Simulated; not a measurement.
The numbers below are computed, except where a source is named.
The protactinium ion Pa39+, configuration [Kr] 4d10 4f6. Code: a radial shooting solver on a logarithmic mesh with Libxc functionals. Model: non-relativistic Kohn-Sham, LDA (Slater exchange, Perdew-Wang correlation), spin-unpolarised, spherical densities, point nucleus; relativity is left out, which matters for an element this heavy.

Radial electron density D(r) = 4 pi r^2 rho(r):

```
   r/bohr * D(r) (the largest magnitude, 168, reaches the edge; | marks zero)
 0.000891 | *
 0.001005 | *
 0.001133 | *
 0.001287 |  *
 0.001452 |   *
 0.001637 |   *
 0.001845 |    *
 0.002081 |      *
 0.002346 |       *
 0.002645 |         *
 0.002982 |           *
 0.003362 |             *
 0.003791 |               *
 0.004274 |                  *
 0.004819 |                     *
 0.005477 |                        *
 0.006176 |                           *
 0.006963 |                              *
 0.007851 |                                *
 0.008852 |                                   *
 0.009981 |                                    *
  0.01125 |                                     *
  0.01269 |                                      *
  0.01431 |                                     *
  0.01613 |                                    *
  0.01819 |                                   *
   0.0205 |                                   *
  0.02312 |                                   *
  0.02628 |                                     *
  0.02963 |                                       *
   0.0334 |                                           *
  0.03766 |                                                *
  0.04246 |                                                   *
  0.04788 |                                                      *
  0.05398 |                                                      *
  0.06086 |                                                    *
  0.06862 |                                                 *
  0.07737 |                                               *
  0.08724 |                                              *
  0.09836 |                                               *
   0.1109 |                                                  *
    0.126 |                                                   *
   0.1421 |                                                 *
   0.1602 |                                            *
   0.1807 |                                    *
   0.2037 |                              *
   0.2297 |                           *
    0.259 |                            *
    0.292 |                              *
   0.3292 |                              *
   0.3712 |                          *
   0.4185 |                   *
   0.4718 |           *
   0.5363 |     *
   0.6046 | *
   0.6817 |*
   0.7686 *
   0.8667 *
   0.9771 *
    1.102 *
```

D(r) has 4 maxima, at r = 0.0125, 0.0515, 0.126, 0.306 bohr, and minima at 0.0212, 0.0859, 0.235 bohr, inside which lie 1.90, 11.53, 30.54 electrons.

Timing: the calculation behind this took 0.08 s (wall time) on one thread (processor not recorded).
